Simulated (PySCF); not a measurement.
H₂N, charge -1, singlet, at a GFN2-xTB geometry (a state made from the parent by changing its charge) (in this run its highest filled SCF level lies above zero, so its values depend strongly on the basis, on diffuse functions most of all); CAMB3LYP/cc-pVDZ (PySCF).

Here is a job for PySCF.
```python
from pyscf import gto, scf, dft

mol = gto.M(
    atom='''
N     0.00830871    0.14420838    0.03600876
H    -0.83900747   -0.45692595   -0.13059056
H     0.78084648   -0.55253269   -0.12147079
''',
    basis='cc-pvdz',
    charge=-1,
    verbose=4,
)

mf = dft.RKS(mol)
mf.xc = 'camb3lyp'
mf.grids.atom_grid = (99, 590)
mf.grids.prune = None
mf.kernel()
```

The log (banner, timings and long lists left out):

```
PySCF version 2.14.0

[INPUT] verbose = 4
[INPUT] num. atoms = 3
[INPUT] num. electrons = 10
[INPUT] charge = -1
[INPUT] spin (= nelec alpha-beta = 2S) = 0
[INPUT] symmetry False subgroup None
[INPUT] Mole.unit = angstrom
[INPUT] Symbol           X                Y                Z      unit          X                Y                Z       unit  Magmom
[INPUT]  1 N      0.008308710000   0.144208380000   0.036008760000 AA    0.015701186348   0.272514343067   0.068046694485 Bohr   0.0
[INPUT]  2 H     -0.839007470000  -0.456925950000  -0.130590560000 AA   -1.585494334764  -0.863464904707  -0.246780392854 Bohr   0.0
[INPUT]  3 H      0.780846480000  -0.552532690000  -0.121470790000 AA    1.475585992531  -1.044135458969  -0.229546525235 Bohr   0.0

nuclear repulsion = 7.3672512107016
number of shells = 11
number of NR pGTOs = 40
number of NR cGTOs = 24
basis = cc-pvdz
ecp = {}

******** <class 'pyscf.dft.rks.RKS'> ********
method = RKS
initial guess = minao
damping factor = 0
level_shift factor = 0
DIIS = <class 'pyscf.scf.diis.CDIIS'>
diis_start_cycle = 1
diis_space = 8
diis_damp = 0
SCF conv_tol = 1e-09
SCF conv_tol_grad = None
SCF max_cycles = 50
direct_scf = True
direct_scf_tol = 1e-13
XC library pyscf.dft.libxc version 7.1.2
    S. Lehtola, C. Steigemann, M. J. T. Oliveira, and M. A. L. Marques,  SoftwareX 7, 1–5 (2018)
XC functionals = camb3lyp
    T. Yanai, D. P. Tew, and N. C. Handy,  Chem. Phys. Lett. 393, 51 (2004)
radial grids:
    Treutler-Ahlrichs [JCP 102, 346 (1995); DOI:10.1063/1.469408] (M4) radial grids

becke partition: Becke, JCP 88, 2547 (1988); DOI:10.1063/1.454033
pruning grids: None
grids dens level: 3
symmetrized grids: False
atomic radii adjust function: <function treutler_atomic_radii_adjust>
User specified grid scheme (99, 590)
small_rho_cutoff = 0
Set gradient conv threshold to 3.16228e-05
Initial guess from minao.
tot grids = 175232
init E= -55.62579414572
  HOMO = -0.257289062251053  LUMO = 0.0740534463929738  gap/eV = 9.01629
cycle= 1 E= -55.6902459613089  delta_E= -0.0645  |g|= 0.712  |ddm|=  1.4
  HOMO = 0.278060812446001  LUMO = 0.428085354599826  gap/eV = 4.08238
cycle= 2 E= -55.6697023108677  delta_E= 0.0205  |g|= 0.786  |ddm|= 1.46
  HOMO = 0.10364776912431  LUMO = 0.385205898942091  gap/eV = 7.66159
cycle= 3 E= -55.8116683787336  delta_E= -0.142  |g|= 0.0165  |ddm|= 0.761
  HOMO = 0.103630111204501  LUMO = 0.388818262718004  gap/eV = 7.76036
cycle= 4 E= -55.8117519170846  delta_E= -8.35e-05  |g|= 0.00634  |ddm|= 0.0284
  HOMO = 0.101363098221833  LUMO = 0.388010802729562  gap/eV = 7.80008
cycle= 5 E= -55.81176177329  delta_E= -9.86e-06  |g|= 0.00116  |ddm|= 0.00705
  HOMO = 0.100916394612868  LUMO = 0.387900894928609  gap/eV = 7.80925
cycle= 6 E= -55.8117621535581  delta_E= -3.8e-07  |g|= 8.08e-05  |ddm|= 0.00164
  HOMO = 0.100900714977211  LUMO = 0.387895515276723  gap/eV = 7.80953
cycle= 7 E= -55.811762160939  delta_E= -7.38e-09  |g|= 1.86e-05  |ddm|= 0.000466
  HOMO = 0.100897555790396  LUMO = 0.387896726335044  gap/eV = 7.80965
cycle= 8 E= -55.8117621614326  delta_E= -4.94e-10  |g|= 2.92e-06  |ddm|= 0.000133
  HOMO = 0.10089681815353  LUMO = 0.387896574038935  gap/eV = 7.80966
Extra cycle  E= -55.8117621614413  delta_E= -8.73e-12  |g|= 1.45e-06  |ddm|= 1.19e-05
converged SCF energy = -55.8117621614413
```
